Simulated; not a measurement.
Reactions of `FCBCl`.

Calculated with an electronic-structure code (gas phase, PBE0-D4/def2-TZVP geometries, no zero-point term in ΔE). CCSD(T)/CBS is the MP2 limit (def2-TZVPP, def2-QZVPP) plus CCSD(T) − MP2 in def2-TZVPP, frozen cores. This one scheme is used for every species. Double bonds are as drawn, so ΔE can hold a change between cis and trans. Functionals use def2-TZVPP. One conformer a species, not always the lowest.

```json
{"reaction": "`FCBCl` + `S[SiH]1C[SiH2]1` → `ClB[SiH]1C[SiH2]1` + `FCS`", "ωB97X-V (eV)": "1.02"}
{"reaction": "`FCBCl` + `OC(F)[SiH3]` → `FCOC(F)[SiH3]` + `BCl`", "ωB97X-V (eV)": "0.37"}
{"reaction": "`FCBCl` + `COCC=S` → `CB(Cl)CF` + `OCC=S`", "ωB97X-V (eV)": "-1.15"}
{"reaction": "`FCBCl` + `C=C(F)/C(F)=C/F` → `C=C(F)BCl` + `F/C=C(\\F)CF`", "ωB97X-V (eV)": "-0.08"}
```

Give the CCSD(T)/CBS values in the same order. (Best estimate.)

The program gave: 0.99, 0.41, -1.19, -0.10 eV.

Largest T1 diagnostic: 0.016, for `OCC=S`.

Wall-clock times of runs on species here: PBE0-D4/def2-TZVP vibrational analysis (11 runs), 3.1 s to 3 min each. They ran on 2 to 4 threads of various AMD EPYC, Arm Neoverse and Intel Xeon processors (where recorded). Some shared hosts; development build.
